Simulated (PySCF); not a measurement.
## From a computed spectrum to the compound

A species of 13 atoms with charge 0 has these harmonic modes (PBE0, small Gaussian bases with core potentials, PySCF 2.14.0):

```
cm⁻¹  km/mol  symmetry
  12     0.1         e
  12     0.1         e
  18     0.6         a
  73    12.5         a
 108     0.6         e
 108     0.6         e
 329     1.6         a
 330    12.1         e
 330    12.1         e
 390    59.2         a
 413    32.2         e
 413    32.2         e
 454    36.3         a
 488   112.0         e
 488   112.0         e
1135    15.2         e
1135    15.2         e
1137     3.9         a
1400     3.2         a
1401     3.4         e
1401     3.4         e
1408     2.6         a
1409     0.6         e
1409     0.6         e
2992    12.1         e
2992    12.1         e
2994     0.0         a
3082     5.3         e
3082     5.3         e
3083    62.7         a
3095     0.1         a
3097    23.8         e
3097    23.8         e
```

Question: Which species is it, and in which structure?

Answer: Y(CH3)3 (singlet):
```xyz
13

Y     0.0000    0.0000   -0.2558
C     2.2227   -0.0089    0.4746
H     2.9544    0.3583   -0.2730
H     2.3360    0.6543    1.3548
H     2.5722   -1.0112    0.7895
C    -1.1037    1.9294    0.4746
H    -1.7875    2.3794   -0.2730
H    -1.7347    1.6959    1.3548
H    -0.4104    2.7331    0.7895
C    -1.1191   -1.9205    0.4746
H    -1.1669   -2.7377   -0.2730
H    -0.6013   -2.3502    1.3548
H    -2.1618   -1.7220    0.7895
```
Ideal gas at 298.15 K and 1 bar: S = 448.7 J/(mol K), Cp = 143.4 J/(mol K), H − H(0 K) = 30.6 kJ/mol (rigid rotor, harmonic modes, spin degeneracy alone; the modes under 60 cm⁻¹ make these uncertain). 
 This is one of several that fit.

Run time: the PySCF run behind this (13 atoms in its input) needed 3 min (wall time) on 2 threads of AMD EPYC 7R43 (Zen 3). The host was shared, so the time is rough.
